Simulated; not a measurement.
Charge is removed step by step from the 6p down level of Ra+, starting from [Hg] 6p(up 3, down 3) 7s1. Calculated with a radial shooting solver on a logarithmic mesh with Libxc functionals: scalar-relativistic Kohn-Sham, PBEsol, spin-polarised, spherical densities, point nucleus; open shells are filled with parallel spins first (spin-orbit coupling, left out, can overturn this in heavy ions).

removed (e),E - E(0) (eV),eigenvalue (eV),E minus straight line (eV)
0,0.000,-22.131,0.000
0.1,2.256,-23.025,-0.412
0.2,4.602,-23.927,-0.734
0.3,7.039,-24.836,-0.966
0.4,9.567,-25.752,-1.107
0.5,12.186,-26.675,-1.155
0.6,14.898,-27.603,-1.112
0.7,17.704,-28.537,-0.975
0.8,20.603,-29.477,-0.744
0.9,23.596,-30.422,-0.419
1,26.683,-31.372,0.000

Removing the whole electron costs 26.683 eV by Delta-SCF, against 22.131 eV from minus the eigenvalue at the starting occupation. Slater's transition state (half an electron removed) gives 26.675 eV. Integrating minus the eigenvalue over the occupation (Janak's theorem) gives 26.700 eV. In this scalar-relativistic scheme the density is built from large components alone, so the theorem holds only approximately. The mean slope of the eigenvalue, de/dn, is 9.24 eV per electron.

Timing: 11 timed runs behind this took 0.43 to 0.53 s of wall time each (median 0.44 s), on one thread (processor not recorded).
